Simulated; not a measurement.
The numbers below are computed, except where a source is named.
Neutral fermium, 100 electrons, occupied as [Rn] 5f12.5 7s1.5 (fractional occupations, a model configuration).

Level of theory: non-relativistic Kohn-Sham, PBE, spin-polarised, spherical densities, point nucleus; open shells are filled with parallel spins first (spin-orbit coupling, left out, can overturn this in heavy ions); relativity is left out, which matters for an element this heavy (a radial shooting solver on a logarithmic mesh with Libxc functionals).

Energy parts (eV):
| part | energy |
|---|---|
| total | -851386.01 |
| kinetic | 851227.53 |
| electron-nucleus | -2021100.49 |
| Hartree | 332097.05 |
| exchange-correlation | -13610.09 |

Orbitals (lengths in bohr, moments of r in powers of bohr; r(max) is where P^2 peaks):
orbital  occ.  eigenvalue (eV)   r(max)   <1/r>      <r^2>
1s up       1        -119445.9  0.01004   99.44  0.0003050
1s down     1        -119445.9  0.01004   99.44  0.0003050
2s up       1        -21060.98  0.05418   23.67   0.004654
2s down     1        -21060.95  0.05418   23.67   0.004654
2p up       3        -20434.94  0.04189   23.72   0.003409
2p down     3        -20434.93  0.04189   23.72   0.003409
3s up       1        -5444.144   0.1457   9.389    0.02769
3s down     1        -5443.847   0.1457   9.390    0.02768
3p up       3        -5132.074   0.1362   9.360    0.02515
3p down     3        -5131.801   0.1362   9.360    0.02515
3d up       5        -4548.926   0.1058   9.321    0.01887
3d down     5        -4548.724   0.1058   9.322    0.01887
4s up       1        -1423.824   0.3143   4.325     0.1208
4s down     1        -1423.713   0.3143   4.325     0.1207
4p up       3        -1275.376   0.3102   4.254     0.1201
4p down     3        -1275.257   0.3102   4.254     0.1201
4d up       5        -997.4012   0.2965   4.116     0.1167
4d down     5        -997.2585   0.2965   4.116     0.1167
4f up       7        -608.6930   0.2474   3.910     0.1044
4f down     7        -608.4669   0.2474   3.910     0.1044
5s up       1        -304.8838   0.6322   2.058     0.4900
5s down     1        -303.9852   0.6319   2.059     0.4896
5p up       3        -244.3649   0.6472   1.969     0.5274
5p down     3        -243.4405   0.6469   1.970     0.5270
5d up       5        -136.8973   0.6832   1.770     0.6356
5d down     5        -135.9292   0.6829   1.771     0.6353
6s up       1         -36.5929    1.373  0.8365      2.645
6s down     1         -36.0396    1.376  0.8329      2.664
6p up       3         -20.6910    1.514  0.7262      3.505
6p down     3         -20.2559    1.520  0.7222      3.538
5f up       7         -10.6618   0.7953   1.281      1.327
5f down   5.5          -9.7551   0.7951   1.276      1.348
7s up       1          -2.9146    4.229  0.2481      27.59
7s down   0.5          -2.6330    4.175  0.2481      27.92
6d up       0          -1.2205    2.332  0.3493      20.01
7p up       0          -1.1863    5.445  0.1847      49.57
6d down     0          -0.9699    2.344  0.3480      20.50
7p down     0          -0.9274    5.544  0.1797      53.65

The highest occupied level is 7s down at -2.633 eV. The spin density at the nucleus is 3.377 e/bohr^3 (1s 0.007, 2s -0.126, 3s -0.263, 4s -0.030, 5s -0.823, 6s 1.246, 7s 3.365). Virial ratio -V/T = 2.00019. The density falls to 0.001 e/bohr^3 at r = 5.14 bohr. Spin moment in Bohr magnetons: 2.

Time and hardware: the calculation behind this took 0.29 s of wall time on one thread (processor not recorded).
